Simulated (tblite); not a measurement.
Species: CH₁₂OSSi₅.
Numbering: `[CH3:1][S:2][SiH2:3][Si:4]1([SiH3:5])[SiH2:6][O:7][SiH2:8]1` (hydrogens: H9, H10, H11 on C1; H12, H13 on Si3; H14, H15, H16 on Si5; H17, H18 on Si6; H19, H20 on Si8)

The geometry is computed with GFN2-xTB (gas phase).

Entries marked ? are missing. Bonds in one row agree within 0.01 Å.

```json
{"coordinate": "C1–S2", "value": "1.815 Å"}
{"coordinate": "S2–Si3", "value": "2.158 Å"}
{"coordinate": "Si3–Si4", "value": "2.325 Å"}
{"coordinate": "Si4–Si5", "value": "?"}
{"coordinate": "Si4–Si6, Si4–Si8", "value": "?"}
{"coordinate": "Si6–O7, O7–Si8", "value": "?"}
{"coordinate": "C1–H9, C1–H10, C1–H11", "value": "1.086 Å"}
{"coordinate": "Si3–H12, Si3–H13", "value": "1.470 Å"}
{"coordinate": "Si5–H14, Si5–H15", "value": "1.463 Å"}
{"coordinate": "Si5–H16", "value": "1.468 Å"}
{"coordinate": "Si6–H17, Si8–H19", "value": "1.463 Å"}
{"coordinate": "Si6–H18, Si8–H20", "value": "1.461 Å"}
{"coordinate": "C1–S2–Si3", "value": "?"}
{"coordinate": "S2–Si3–Si4", "value": "?"}
{"coordinate": "Si3–Si4–Si5", "value": "?"}
{"coordinate": "Si3–Si4–Si6", "value": "112.5°"}
{"coordinate": "Si3–Si4–Si8", "value": "113.0°"}
{"coordinate": "Si5–Si4–Si6", "value": "116.4°"}
{"coordinate": "Si6–Si4–Si8", "value": "73.0°"}
{"coordinate": "Si4–Si6–O7", "value": "85.0°"}
{"coordinate": "Si6–O7–Si8", "value": "117.2°"}
```

**Question.** Estimate the withheld lengths and angles.

**Answer.** 
- Si4–Si5 = 2.346 Å, drawn single (four-coordinate silicon to SiH3 silicon); 0.13 Å above the sum of covalent radii, 2.22 Å.
- Si4–Si6, Si4–Si8 = 2.372 Å, drawn single (four-coordinate silicon to oxygen-bound silicon); 0.15 Å above the sum of covalent radii, 2.22 Å.
- Si6–O7, O7–Si8 = 1.654 Å, drawn single (oxygen-bound silicon to siloxane oxygen); 0.12 Å below the sum of covalent radii, 1.77 Å.
- C1–S2–Si3 = 100.4°, at the sulfur bonded to C and Si; the outer atoms are 3.061 Å apart.
- S2–Si3–Si4 = 103.3°, at the SiH2 silicon; the outer atoms are 3.519 Å apart.
- Si3–Si4–Si5 = 117.6°, at the four-coordinate silicon; the outer atoms are 3.996 Å apart.

Radii are Cordero's.

Its lowest GFN2-xTB frequency is 10i cm⁻¹, too small to tell a flat minimum from a shallow saddle. One conformer, not necessarily the lowest (C1–S2–Si3–Si4 178°, S2–Si3–Si4–Si5 7°).

Wall-clock times with 20 atoms in the input: GFN2-xTB harmonic vibrations run, 2.8 s; GFN2-xTB geometry optimisation, 7.5 s. They ran on one thread of Arm Neoverse N1. The times give a sense of scale, and aren't a controlled comparison. The hosts were shared, so the times are rough.
